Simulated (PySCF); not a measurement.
ClCrO2, charge +1, singlet, at a GFN2-xTB geometry (such geometries of metal compounds can be far from the true shape) (the multiplicity is a formal guess).

PySCF was given this input:
```python
from pyscf import gto, scf, dft

mol = gto.M(
    atom='''
Cr    0.30551309   -0.01734383    0.39439997
O     1.49897309   -0.68849015   -0.32476441
O    -0.54284806   -0.99267836    1.24350979
Cl   -0.88125379    0.81562353   -0.98915073
''',
    basis='sto-3g',
    charge=1,
    verbose=4,
)

mf = dft.RKS(mol)
mf.xc = 'pbe'
mf = mf.density_fit(auxbasis='def2-universal-jkfit')
mf.kernel()
```

### Question
What does this run give for the Mulliken (on the basis functions themselves) charges in atom order, HOMO-LUMO gap, nuclear repulsion energy, number of basis functions, HOMO energy, total energy?

### Answer

- Mulliken (on the basis functions themselves) charges in atom order: Cr1 1.30, O2 -0.10, O3 -0.10, Cl4 -0.09
- HOMO-LUMO gap: 1.40 eV
- nuclear repulsion energy: 301.9355 Eh
- number of basis functions: 37
- HOMO energy: -12.22 eV
- total energy: -1636.4121 Eh
